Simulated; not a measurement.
Question: All-electron atom: Es0.7+ in [Rn] 5f11 7s(up 1, down 0.3) (fractional occupations, a model configuration). All-electron calculation, scalar-relativistic Kohn-Sham, PBE, spin-polarised, spherical densities, point nucleus; open shells are filled with parallel spins first (spin-orbit coupling, left out, can overturn this in heavy ions). Program: a radial shooting solver on a logarithmic mesh with Libxc functionals. Some entries of the table are withheld. Estimate them.

| orbital | occ. | eigenvalue (hartree) | r(max) (bohr) | <r> (bohr) |
|---|---|---|---|---|
| 1s up | 1 | -5122.139 | 0.007034 | 0.01216 |
| 1s down | 1 | -5122.139 | 0.007034 | 0.01216 |
| 2s up | 1 | -985.7554 | 0.04287 | 0.05104 |
| 2s down | 1 | -985.7548 | 0.04287 | 0.05104 |
| 2p up | 3 | -793.9799 | 0.03757 | 0.04873 |
| 2p down | 3 | -793.9793 | 0.03757 | 0.04873 |
| 3s up | 1 | -254.6757 | 0.1221 | 0.1320 |
| 3s down | 1 | -254.6610 | 0.1221 | 0.1320 |
| 3p up | 3 | -202.4050 | 0.1269 | 0.1382 |
| 3p down | 3 | -202.3893 | 0.1269 | 0.1382 |
| 3d up | 5 | -162.5314 | 0.1042 | 0.1262 |
| 3d down | 5 | -162.5190 | 0.1042 | 0.1262 |
| 4s up | 1 | -67.67387 | 0.2709 | 0.2837 |
| 4s down | 1 | -67.66441 | 0.2709 | 0.2837 |
| 4p up | 3 | -50.67718 | 0.2936 | 0.3093 |
| 4p down | 3 | -50.66942 | 0.2936 | 0.3093 |
| 4d up | 5 | -35.49022 | 0.2961 | 0.3197 |
| 4d down | 5 | -35.48149 | 0.2961 | 0.3197 |
| 4f up | 7 | -20.03520 | 0.2536 | 0.3101 |
| 4f down | 7 | -20.02114 | 0.2536 | 0.3100 |
| 5s up | 1 | -15.60718 | 0.5526 | 0.5775 |
| 5s down | 1 | -15.56313 | 0.5523 | 0.5769 |
| 5p up | 3 | -10.19140 | 0.6191 | 0.6554 |
| 5p down | 3 | -10.13485 | 0.6185 | 0.6546 |
| 5d up | 5 | -5.02791 | 0.6910 | 0.7583 |
| 5d down | 5 | -4.96195 | 0.6901 | 0.7575 |
| 6s up | 1 | -2.33283 | 1.161 | 1.273 |
| 6s down | 1 | -2.27390 | 1.163 | 1.278 |
| 6p up | 3 | (1) | (2) | (3) |
| 6p down | 3 | (4) | (5) | (6) |
| 5f up | 7 | -0.36277 | 0.8472 | 1.148 |
| 5f down | 4 | -0.29917 | 0.8468 | 1.167 |
| 7s up | 1 | -0.29505 | 3.096 | 3.599 |
| 7s down | 0.3 | -0.27158 | 3.129 | 3.654 |

Answer: 
(1) 6p up eigenvalue (hartree): -1.08964
(2) 6p up r(max) (bohr): 1.417
(3) 6p up <r> (bohr): 1.627
(4) 6p down eigenvalue (hartree): -1.04599
(5) 6p down r(max) (bohr): 1.424
(6) 6p down <r> (bohr): 1.637

The run behind this took 0.65 s of wall time on one thread (processor not recorded).
